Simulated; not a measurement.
Input (wB97X-V/def2-TZVPD):

Input:
```yaml
crystal:
  periodic: [false, false, false]
  atoms:
    - {symbol: Si, position_ang: [-0.00000000, -0.00000000, -1.07781535]}
    - {symbol: Cl, position_ang: [0.00000000, 0.00000000, 0.88761264]}
basis:
  gaussian:
    orbitals: def2-TZVPD
hamiltonian:
  xc: {name: wB97X-V}
total_charge: 1
output: {forces: true}
```

Output:

```
Functional definition: wB97X-V
integrals: 0.03 GiB planned
573 factors; their error is unknown
integrals: 0.06 GiB planned
125 factors; integrals over basis functions are off by at most 2.5e-4 eV
mean field: 0.29 GiB planned
mean field evaluation 1: about -20385.7996 eV, gradient 3.6e1 eV
mean field evaluation 2: about -20386.3205 eV, gradient 3.7e1 eV
mean field evaluation 4: about -20389.2893 eV, gradient 8.4e-1 eV
mean field evaluation 8: about -20389.3154 eV, gradient 6.8e-2 eV
mean field evaluation 16: about -20389.3155 eV, gradient 1.5e-5 eV
mean field -20389.31546672 eV, -749.2935230276 hartree, gradient 1.5e-5 eV, S^2 0.000000; 0 other end points of the search recorded, 0 dependent functions left out
the calculation of the forces begins
reference -20389.31546513 eV, -749.2935229690 hartree; 15, 15 occupied and 74, 74 virtual orbitals, 573 factors
Total energy: -20389.31546513 eV, -749.2935229690 hartree
Atom 0 at    -0.000000    -0.000000    -1.077815 Å, force     0.000000     0.000000     0.444341 eV/Å
Atom 1 at     0.000000     0.000000     0.887613 Å, force    -0.000000    -0.000000    -0.444341 eV/Å
Dipole moment:    -0.000000    -0.000000    -0.705180 e Å
```
